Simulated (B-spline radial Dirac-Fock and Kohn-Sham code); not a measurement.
**No⁷⁺: L3-M45M45 lines in intermediate coupling**

System: No⁷⁺, [Rn] 5f9.

Calculated with a radial B-spline solver, using ΔSCF Dirac-Fock with Breit, self-energy and vacuum polarisation, finite nucleus, configuration average. The two-hole levels come from diagonalising the Coulomb interaction among the jj configurations; intensities are independent-particle Coulomb rates. Kinetic energies are from the vacuum level. Electron correlation is not included. Open outer shells are spectators and are not coupled to the holes.

```csv
kinetic energy (eV),J,leading jj holes (weight),leading LS term (weight),intensity (%)
11504.7,0,M4M4 (1.00),³P0 (0.56),0.5
11539.1,2,M4M4 (1.00),³F2 (0.65),2.7
11813.0,4,M4M5 (1.00),¹G4 (0.83),47.2
11814.0,1,M4M5 (1.00),³P1 (1.00),0.4
11820.6,2,M4M5 (1.00),³P2 (0.51),6.1
11834.7,3,M4M5 (1.00),³F3 (1.00),8.1
12076.0,0,M5M5 (1.00),¹S0 (0.56),1.4
12105.7,2,M5M5 (1.00),¹D2 (0.48),7.7
12117.9,4,M5M5 (1.00),³F4 (0.83),25.9
```

The strongest line, by its leading LS label ¹G4, lies at 11813.0 eV. The mean weight of the leading component is 1.00 in jj and 0.71 in LS coupling, so jj labels describe these levels better.

Run: 88 s of CPU time on 1 thread of Neoverse-N1 (shared host), peak memory 0.62 GiB.
